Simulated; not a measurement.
**Nudged elastic band run: AlBH5NS**

Input file:

```yaml
crystal:
  periodic: [false, false, false]
  atoms:
    - { symbol: B, position_ang: [-1.829277, 0.793742, -0.073342] }
    - { symbol: S, position_ang: [-1.103474, 0.432385, 1.515883] }
    - { symbol: Al, position_ang: [0.908582, -0.327605, 0.948366] }
    - { symbol: "N", position_ang: [1.321142, -0.653829, -0.735009] }
    - { symbol: H, position_ang: [-2.953464, 1.23083, -0.071475] }
    - { symbol: H, position_ang: [-1.240138, 0.624094, -1.11428] }
    - { symbol: H, position_ang: [1.955703, -0.585859, 2.101079] }
    - { symbol: H, position_ang: [2.229203, -0.989469, -1.036888] }
    - { symbol: H, position_ang: [0.711714, -0.524289, -1.534345] }
basis:
  gaussian: { orbitals: def2-SVP }
hamiltonian:
  xc: pbe0
  dispersion: d4
neb:
  order_check: false
  images: 5
  f_tol: 0.05
  max_iterations: 40
  initial_path: idpp
  max_displacement: 0.02
  optimiser: fire
  final_atoms:
    - { symbol: B, position_ang: [-1.82929572, 0.79020423, -0.07502617] }
    - { symbol: S, position_ang: [-1.0750694, 0.50227648, 1.51550256] }
    - { symbol: Al, position_ang: [0.90860155, -0.32884655, 0.94971329] }
    - { symbol: "N", position_ang: [1.32694492, -0.63397997, -0.73591002] }
    - { symbol: H, position_ang: [-2.94727882, 1.24098448, -0.07094217] }
    - { symbol: H, position_ang: [-1.26524806, 0.55606288, -1.11697543] }
    - { symbol: H, position_ang: [1.93123363, -0.65214449, 2.10728598] }
    - { symbol: H, position_ang: [0.73128002, -0.46251567, -1.53773125] }
    - { symbol: H, position_ang: [2.21882288, -1.01204139, -1.03592779] }
```

Command:

```bash
$ dft run input.yaml --threads 1 --pin off --max-ram 2048MiB --backend cpu --events-out ev --progress --plain --runs-dir out
```

Output, in part (warnings, iteration lines, the closing report on the highest movable image, with atoms numbered from 0):

```
NEB end point (image 0): max|allowed force component| = 7.350e-3 eV/Å (the criterion of neb.relax_end_points is 1.000e-2)
NEB end point (image 6): max|allowed force component| = 1.379e-2 eV/Å (the criterion of neb.relax_end_points is 1.000e-2)
NEB iter   1: max|band force component| = 4.285e-1 eV/Å  barrier→ = 0.4334 eV  barrier← = 0.4332 eV  CI = image 3  Δτ_max = 0.0082 Å  (181 SCF iters)
NEB iter   2: max|band force component| = 3.503e-1 eV/Å  barrier→ = 0.4254 eV  barrier← = 0.4252 eV  CI = image 3  Δτ_max = 0.0099 Å  (128 SCF iters)
NEB iter   3: max|band force component| = 3.866e-1 eV/Å  barrier→ = 0.4181 eV  barrier← = 0.4180 eV  CI = image 3  Δτ_max = 0.0068 Å  (141 SCF iters)
NEB iter   4: max|band force component| = 2.350e-1 eV/Å  barrier→ = 0.4140 eV  barrier← = 0.4138 eV  CI = image 3  Δτ_max = 0.0088 Å  (121 SCF iters)
NEB iter   5: max|band force component| = 3.336e-1 eV/Å  barrier→ = 0.4105 eV  barrier← = 0.4104 eV  CI = image 3  Δτ_max = 0.0099 Å  (120 SCF iters)
NEB iter   6: max|band force component| = 1.930e-1 eV/Å  barrier→ = 0.4044 eV  barrier← = 0.4043 eV  CI = image 3  Δτ_max = 0.0120 Å  (126 SCF iters)
NEB iter   7: max|band force component| = 2.768e-1 eV/Å  barrier→ = 0.4001 eV  barrier← = 0.4000 eV  CI = image 3  Δτ_max = 0.0164 Å  (127 SCF iters)
NEB iter   8: max|band force component| = 1.556e-1 eV/Å  barrier→ = 0.3954 eV  barrier← = 0.3953 eV  CI = image 3  Δτ_max = 0.0167 Å  (134 SCF iters)
NEB iter   9: max|band force component| = 2.332e-1 eV/Å  barrier→ = 0.3926 eV  barrier← = 0.3925 eV  CI = image 3  Δτ_max = 0.0151 Å  (140 SCF iters)
NEB iter  10: max|band force component| = 1.908e-1 eV/Å  barrier→ = 0.3881 eV  barrier← = 0.3880 eV  CI = image 3  Δτ_max = 0.0164 Å  (137 SCF iters)
NEB iter  11: max|band force component| = 2.301e-1 eV/Å  barrier→ = 0.3844 eV  barrier← = 0.3842 eV  CI = image 3  Δτ_max = 0.0190 Å  (137 SCF iters)
NEB iter  12: max|band force component| = 3.480e-1 eV/Å  barrier→ = 0.3809 eV  barrier← = 0.3808 eV  CI = image 3  Δτ_max = 0.0099 Å  (145 SCF iters)
NEB iter  13: max|band force component| = 5.021e-1 eV/Å  barrier→ = 0.3815 eV  barrier← = 0.3814 eV  CI = image 3  Δτ_max = 0.0034 Å  (135 SCF iters)
NEB iter  14: max|band force component| = 2.046e-1 eV/Å  barrier→ = 0.3793 eV  barrier← = 0.3791 eV  CI = image 3  Δτ_max = 0.0047 Å  (111 SCF iters)
NEB iter  15: max|band force component| = 2.026e-1 eV/Å  barrier→ = 0.3791 eV  barrier← = 0.3790 eV  CI = image 3  Δτ_max = 0.0004 Å  (117 SCF iters)
NEB iter  16: max|band force component| = 1.704e-1 eV/Å  barrier→ = 0.3790 eV  barrier← = 0.3789 eV  CI = image 3  Δτ_max = 0.0007 Å  (94 SCF iters)
NEB iter  17: max|band force component| = 1.110e-1 eV/Å  barrier→ = 0.3787 eV  barrier← = 0.3786 eV  CI = image 3  Δτ_max = 0.0010 Å  (98 SCF iters)
NEB iter  18: max|band force component| = 7.945e-2 eV/Å  barrier→ = 0.3785 eV  barrier← = 0.3784 eV  CI = image 3  Δτ_max = 0.0010 Å  (98 SCF iters)
NEB iter  19: max|band force component| = 7.904e-2 eV/Å  barrier→ = 0.3784 eV  barrier← = 0.3783 eV  CI = image 3  Δτ_max = 0.0009 Å  (99 SCF iters)
NEB iter  20: max|band force component| = 1.102e-1 eV/Å  barrier→ = 0.3784 eV  barrier← = 0.3783 eV  CI = image 3  Δτ_max = 0.0002 Å  (98 SCF iters)
NEB iter  21: max|band force component| = 9.570e-2 eV/Å  barrier→ = 0.3783 eV  barrier← = 0.3782 eV  CI = image 3  Δτ_max = 0.0004 Å  (94 SCF iters)
NEB iter  22: max|band force component| = 7.732e-2 eV/Å  barrier→ = 0.3783 eV  barrier← = 0.3781 eV  CI = image 3  Δτ_max = 0.0005 Å  (95 SCF iters)
NEB iter  23: max|band force component| = 7.642e-2 eV/Å  barrier→ = 0.3782 eV  barrier← = 0.3781 eV  CI = image 3  Δτ_max = 0.0006 Å  (98 SCF iters)
NEB iter  24: max|band force component| = 7.530e-2 eV/Å  barrier→ = 0.3781 eV  barrier← = 0.3780 eV  CI = image 3  Δτ_max = 0.0007 Å  (99 SCF iters)
NEB iter  25: max|band force component| = 7.405e-2 eV/Å  barrier→ = 0.3780 eV  barrier← = 0.3779 eV  CI = image 3  Δτ_max = 0.0008 Å  (98 SCF iters)
NEB iter  26: max|band force component| = 7.685e-2 eV/Å  barrier→ = 0.3779 eV  barrier← = 0.3778 eV  CI = image 3  Δτ_max = 0.0010 Å  (98 SCF iters)
NEB iter  27: max|band force component| = 7.409e-2 eV/Å  barrier→ = 0.3778 eV  barrier← = 0.3777 eV  CI = image 3  Δτ_max = 0.0012 Å  (99 SCF iters)
NEB iter  28: max|band force component| = 6.959e-2 eV/Å  barrier→ = 0.3776 eV  barrier← = 0.3775 eV  CI = image 3  Δτ_max = 0.0016 Å  (100 SCF iters)
NEB iter  29: max|band force component| = 6.772e-2 eV/Å  barrier→ = 0.3774 eV  barrier← = 0.3773 eV  CI = image 3  Δτ_max = 0.0020 Å  (102 SCF iters)
NEB iter  30: max|band force component| = 6.546e-2 eV/Å  barrier→ = 0.3772 eV  barrier← = 0.3771 eV  CI = image 3  Δτ_max = 0.0025 Å  (104 SCF iters)
NEB iter  31: max|band force component| = 6.262e-2 eV/Å  barrier→ = 0.3770 eV  barrier← = 0.3769 eV  CI = image 3  Δτ_max = 0.0030 Å  (103 SCF iters)
NEB iter  32: max|band force component| = 5.913e-2 eV/Å  barrier→ = 0.3767 eV  barrier← = 0.3766 eV  CI = image 3  Δτ_max = 0.0037 Å  (115 SCF iters)
NEB iter  33: max|band force component| = 5.734e-2 eV/Å  barrier→ = 0.3765 eV  barrier← = 0.3764 eV  CI = image 3  Δτ_max = 0.0045 Å  (117 SCF iters)
NEB iter  34: max|band force component| = 5.158e-2 eV/Å  barrier→ = 0.3762 eV  barrier← = 0.3761 eV  CI = image 3  Δτ_max = 0.0054 Å  (114 SCF iters)
NEB iter  35: max|band force component| = 4.871e-2 eV/Å  barrier→ = 0.3758 eV  barrier← = 0.3757 eV  CI = image 3  Δτ_max = 0.0000 Å  (249 SCF iters)
Total energy: -19665.17687915 eV, -722.6819207731 hartree
Atom 0 at    -1.538917     1.268030    -0.021922 Å, force    -0.001100     0.003048    -0.005806 eV/Å
Atom 1 at    -0.967090     0.606257     1.538682 Å, force     0.008198    -0.000782    -0.010774 eV/Å
Atom 2 at     0.747669    -0.667849     0.914083 Å, force     0.004071    -0.019768     0.001517 eV/Å
Atom 3 at     1.208950    -0.967295    -0.781254 Å, force     0.024317    -0.018701     0.010772 eV/Å
Atom 4 at    -2.479444     2.022521     0.019071 Å, force    -0.003474     0.001841    -0.001089 eV/Å
Atom 5 at    -1.007026     0.977500    -1.065453 Å, force    -0.002813    -0.004821    -0.004538 eV/Å
Atom 6 at     1.531000    -1.288563     2.137246 Å, force    -0.002271    -0.007420     0.014443 eV/Å
Atom 7 at     1.742724    -0.312714    -1.342565 Å, force    -0.009964     0.018622    -0.027445 eV/Å
Atom 8 at     0.762126    -1.637887    -1.397899 Å, force    -0.016964     0.027981     0.022921 eV/Å
Dipole moment:     0.228875    -0.166229    -0.375485 e Å
```

The forces met the threshold. The order of the stationary point at the top wasn't checked.

Final band (atoms are numbered from 1 in the order of the input):

```
image  path coordinate (Å)  energy (kJ/mol)  dihedral S2–Al3–N4–H9 (°)
    0                 0.00              0.0                          0
    1                 0.59              7.5                        -24
    2                 1.19             26.0                        -50
    3                 1.78             36.3                        -80
    4                 2.37             25.4                       -116
    5                 2.97              7.1                       -150
    6                 3.57              0.0                       -180
```

Run time: 16 min on 1 CPU thread of a shared host.
